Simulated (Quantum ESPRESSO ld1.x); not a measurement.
The numbers below are computed, except where a source is named.
The protactinium ion Pa73+, configuration [Ar]. Level of theory: scalar-relativistic Kohn-Sham, PBE, spin-unpolarised, spherical densities, point nucleus (ld1.x of Quantum ESPRESSO 7.5).

Unscreened Slater integrals over Kohn-Sham orbitals (cm^-1).

integral,value
"F0(3p,3p)",1378000
"F2(3p,3p)",685030
"F0(3p,3s)",1381700
"G1(3p,3s)",898390
"F0(3p,2p)",1826700
"F2(3p,2p)",473250
"G0(3p,2p)",191980
"G2(3p,2p)",212390
"F0(3p,2s)",1791300
"G1(3p,2s)",152770
"F0(3p,1s)",2137200
"G1(3p,1s)",239210
"F0(3s,3s)",1388800
"F0(3s,2p)",1811500
"G1(3s,2p)",193250
"F0(3s,2s)",1790700
"G0(3s,2s)",157570
"F0(3s,1s)",2125400
"G0(3s,1s)",119940
"F0(2p,2p)",3734000
"F2(2p,2p)",1755300
"F0(2p,2s)",3551500
"G1(2p,2s)",2067600
"F0(2p,1s)",5119800
"G1(2p,1s)",959130
"F0(2s,2s)",3444200
"F0(2s,1s)",4932500
"G0(2s,1s)",531940
"F0(1s,1s)",1.5212e+07

Timing: the run behind this needed 0.66 s (wall time) on one thread (processor not recorded).
